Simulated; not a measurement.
Reactions of `C=C[CH2][SnH3]`.

Isolated molecules relaxed with PBE0-D4/def2-TZVP; ΔE leaves out vibrations. CCSD(T)/CBS is the MP2 limit (def2-TZVPP, def2-QZVPP) plus CCSD(T) − MP2 in def2-TZVPP, frozen cores. This one scheme is used for every species. DFT in def2-TZVPP. B3LYP here is the variant with VWN-RPA as its local correlation; programs differ in this. Elements past krypton have def2 core potentials. For Sn outer-core shells are correlated without core-valence functions, which leaves a few kJ/mol of doubt a bond. Each species was taken in one conformer, which may not be the lowest.

```csv
reaction,CCSD(T)/CBS(def2) (kJ/mol)
`C=C[CH2][SnH3]` + `N=CS` → `N=C[S][SnH3]` + `C=CC`,?
`C=C[CH2][SnH3]` + H₂ → `[SnH4]` + `C=CC`,-31
`C=C[CH2][SnH3]` + `BO` → `BOC=C` + `[CH3][SnH3]`,33
`C=C[CH2][SnH3]` + `CCN` → `C=CNCC` + `[CH3][SnH3]`,1
```

(1) Fill in the missing values. (An estimate is asked.)

Largest T1 diagnostic: 0.015, for `N=C[S][SnH3]`.

Results:

(1) Computed: `C=C[CH2][SnH3]` + `N=CS` → `N=C[S][SnH3]` + `C=CC`: -74.0 kJ/mol.

Wall times of runs on species here: PBE0-D4/def2-TZVP vibrational analysis (8 runs), 0.15 s to 13 min each. They ran on 2 to 4 threads of AMD EPYC 7R13 (where recorded). Some shared hosts; development build.
